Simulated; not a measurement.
Species: C2H4F2O, charge 0, singlet. C2H4F2O (SMILES OCC(F)F).
B3LYP-D3(BJ)/def2-TZVP minimum from the program:
```xyz
9

O     -1.4549     0.7351     0.9606
C     -0.9006    -0.3610     0.2571
C      0.5690    -0.0695     0.0593
F      1.1795    -1.1908    -0.4353
F      0.7435     0.9259    -0.8560
H     -2.4132     0.6549     0.9665
H     -1.3544    -0.4993    -0.7301
H     -0.9853    -1.2960     0.8223
H      1.0746     0.2265     0.9807
```

Total energies in cc-pVDZ, 32 correlated electrons, 5 frozen orbitals. UHF or UKS for unpaired electrons; spin-orbit terms are left out. Correlated methods leave the cores frozen. No relativity.

| method | program | energy (Eh) | minus CCSDT(Q) (mEh) |
|---|---|---|---|
| HF | unnamed code | -351.81342 | 885.16 |
| MP2 | unnamed code | -352.64464 | 53.93 |
| CCSD | unnamed code | -352.67707 | 21.50 |
| CCSD(T) | unnamed code | -352.69596 | 2.62 |
| CCSDT(Q) | unnamed code | -352.69858 | 0.00 |

Rough core times of the program's runs on a shared machine: CCSD(T) under 20 s, CCSDT(Q) 2 h.
